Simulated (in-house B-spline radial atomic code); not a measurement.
The outermost shell (largest non-relativistic mean radius) with and without relativity; Dirac values are averaged over j. Computed with an all-electron radial atomic-structure program (B-spline basis): non-relativistic Hartree-Fock and Dirac-Hartree-Fock, averages of the configuration (point nuclei without relativity, finite nuclei with it).

```tsv
ion	configuration	outermost shell	radius non-relativistic (bohr)	radius Dirac (bohr)	radius change (%)	level non-relativistic (eV)	level Dirac (eV)	spin-orbit splitting (eV)
Ca	[Ar] 4s2	4s	4.2185	4.2021	-0.38902	-5.321	-5.3419	-
Sc	[Ar] 3d1 4s2	?	?	?	?	?	?	?
Cu	[Ar] 3d10 4s1	4s	3.3311	3.2615	-2.0901	-6.490	-6.6606	-
Te	[Kr] 4d10 5s2 5p4	5p	2.7011	2.6771	-0.88625	-9.540	-9.5151	0.87551
I	[Kr] 4d10 5s2 5p5	?	?	?	?	?	?	?
Yb	[Xe] 4f14 6s2	6s	4.5396	4.2311	-6.7947	-4.965	-5.3474	-
Cf	[Rn] 5f10 7s2	7s	5.0067	4.2373	-15.367	-4.508	-5.4089	-
```

Task: Fill in the row of Sc.

Result: outermost shell: 4s; radius non-relativistic (bohr): 3.9597; radius Dirac (bohr): 3.938; radius change (%): -0.54799; level non-relativistic (eV): -5.717; level Dirac (eV): -5.7531.

Task: Fill in the row of I.

Result: outermost shell: 5p; radius non-relativistic (bohr): 2.5018; radius Dirac (bohr): 2.4782; radius change (%): -0.942; level non-relativistic (eV): -10.971; level Dirac (eV): -10.959; spin-orbit splitting (eV): 1.139.

Task: Which member changes most?

Result: Californium (Cf): its 7s shell contracts by 15.4 %.

Timing: 14 timed runs behind this took 0.04 to 2.6 s of wall time each (median 0.53 s), on one thread (processor not recorded).
